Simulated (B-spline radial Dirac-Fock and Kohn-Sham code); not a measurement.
## Relativistic shifts of the levels of Th¹¹⁺

System: thorium as Th¹¹⁺, configuration 1s2 2s2 2p6 3s2 3p6 3d10 4s2 4p6 4d10 4f14 5s2 5p6 5d10 6s1.

Both columns are ΔSCF binding energies of the configuration average from a radial B-spline solver: non-relativistic Hartree-Fock with a point nucleus, and Dirac-Fock with a finite nucleus and the Coulomb interaction alone, averaged over the two j levels with weights 2j+1.

| shell | Hartree-Fock (eV) | Dirac-Fock (eV) | shift (eV) | shift (%) |
| --- | --- | --- | --- | --- |
| 1s | 96701.5 | 110491.3 | +13789.77 | +14.26 |
| 2s | 16948.5 | 20736.3 | +3787.85 | +22.35 |
| 2p | 16363.2 | 17663.5 | +1300.28 | +7.95 |
| 3s | 4404.9 | 5375.3 | +970.41 | +22.03 |
| 3p | 4120.8 | 4492.4 | +371.54 | +9.02 |
| 3d | 3596.0 | 3568.1 | -27.91 | -0.78 |
| 4s | 1242.8 | 1503.5 | +260.69 | +20.98 |
| 4p | 1111.9 | 1206.9 | +94.99 | +8.54 |
| 4d | 870.1 | 859.6 | -10.41 | -1.20 |
| 4f | 534.4 | 501.7 | -32.64 | -6.11 |
| 5p | 343.1 | 362.8 | +19.68 | +5.74 |
| 5d | 250.0 | 245.8 | -4.23 | -1.69 |
| 6s | 164.4 | 181.8 | +17.39 | +10.58 |

Relativity binds 1s, 2s, 2p, 3s, 3p, 4s, 4p, 5p, 6s more strongly, among those listed most of all 2s in relative terms, and 3d, 4d, 4f, 5d more weakly, because the contracted s and p shells screen the nucleus better.

Values without a named source are computed, but for edge energies of neutral atoms, which are taken from tables.
